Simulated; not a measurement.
Reactions of C₂H₆FNSi (`C[SiH](F)C=N`).

Computed with an electronic-structure code on PBE0-D4/def2-TZVP structures; ΔE is electronic, products minus reactants. CCSD(T)/CBS is the MP2 limit (def2-TZVPP, def2-QZVPP) plus CCSD(T) − MP2 in def2-TZVPP, frozen cores. This one scheme is used for every species, atoms too. Functionals use def2-TZVPP. No spin–orbit coupling; open shells (•) take unrestricted orbitals. Spin–orbit coupling would lower the free atoms: a little for C, F, Si. Bonds to Se are less sure, by a few kJ/mol each and by 10 to 20 or more in all where they break to atoms, as the def2 sets lack core-valence functions. Scalar relativity is left out up to krypton. One conformer a species, not always the lowest. Close contacts that the SMILES don't draw, and that count in the energies: Si···N 2.29 Å in `FC1NC[SiH2]1`.

```csv
reaction,B2PLYP (kJ/mol),CCSD/CBS(def2) (kJ/mol),ωB97M-V (kJ/mol),CCSD(T)/CBS(def2) (kJ/mol)
`C[SiH](F)C=N` → `CN(C)[Si]F`,-2,-1,-11,-1
`C[SiH](F)C=N` + `N[SiH](Cl)Cl` → `C[SiH](F)N[SiH](Cl)Cl` + `C=N`,-83,-88,-86,-88
`C[SiH](F)C=N` + H–F → `C[SiH](F)F` + `C=N`,-172,-168,-166,-163
`C[SiH](F)C=N` + H₂Se → `C[SiH](F)[SeH]` + `C=N`,-74,-78,-74,-78
`C[SiH](F)C=N` → `C=C(F)[SiH2]N`,141,143,137,143
`C[SiH](F)C=N` → `C[SiH2]/N=C/F`,102,114,101,113
`C[SiH](F)C=N` → `CC=N` + `F[SiH]`,215,221,217,224
`C[SiH](F)C=N` + NH₃ → `N=C[SiH](N)F` + CH₄,-75,-72,-72,-71
`C[SiH](F)C=N` → `FC1NC[SiH2]1`,264,265,249,263
`C[SiH](F)C=N` → 2 C• + F• + 6 H• + N• + Si•,4194,4172,4247,4235
```

Largest T1 diagnostic: 0.015, for `F[SiH]`.

Wall times of runs on species here (2 to 13 atoms): PBE0-D4/def2-TZVPP single point (17 runs), 0.15 to 8 s each on 2 to 4 threads, plus one NVIDIA H100 GPU for one of the runs; PBE0-D4/def2-TZVP vibrational analysis (13 runs), 1.2 s to 2.1 min each on 2 to 4 threads. They ran on various AMD EPYC, Arm Neoverse and Intel Xeon processors (where recorded). Some hosts and some GPUs were shared, and the program was a development build.
